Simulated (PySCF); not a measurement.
## NMR parameters of [InMe4]-

[InMe4]-, [C4H12In]-.

Bonds: In1-C2, In1-C6, In1-C10, In1-C14. C2 carries H3, H4, H5; C6 carries H7, H8, H9; C10 carries H11, H12, H13; C14 carries H15, H16, H17.

Total charge -1.

GIAO calculations in PySCF 2.14.0 with density-fitted response routines on the PBE0-D3(BJ)/def2-SVP structure: isolated species, scalar relativity only through the core potential, equivalent atoms averaged; basis pcSseg-1 (def2-TZVP on In).

Task: Give the isotropic shieldings (ppm) with KT2, PBE0.

Result: 
```
                                    atoms                        environment    KT2   PBE0
                            C2/C6/C10/C14           carbon bonded to In, 3 H  197.1  199.0
H3/H4/H5/H7/H8/H9/H11/H12/H13/H15/H16/H17  hydrogen on a carbon bonded to In  32.34  32.50
                       HOMO–LUMO gap (eV)                                  –   4.87   6.54
```

Task: And the chemical shifts, against references computed in the same way?

Result: 
```tsv
atoms	nucleus, reference	KT2	PBE0
C2/C6/C10/C14	¹³C, TMS	-13.9	-14.6
H3/H4/H5/H7/H8/H9/H11/H12/H13/H15/H16/H17	¹H, TMS	-1.16	-1.23
```

Task: Which part of the shielding of C2/C6/C10/C14 depends on the functional?

Result: Diamagnetic: KT2 252, PBE0 251 ppm; paramagnetic: KT2 -55, PBE0 -52 ppm.

In is described by an effective core potential, so it has no shielding of its own here; spin–orbit effects on the atoms bonded to it, which can be large, are absent, and the values of these neighbours are rough.

Wall-clock times with 17 atoms in the input: PBE0/pcSseg-1 In:def2-TZVP NMR shielding, 1.9 min; KT2/pcSseg-1 In:def2-TZVP NMR shielding, 2.1 min. They ran on one thread of Intel Xeon at 2.5 GHz. This isn't a like-for-like benchmark. The hosts were shared, so the times are rough.
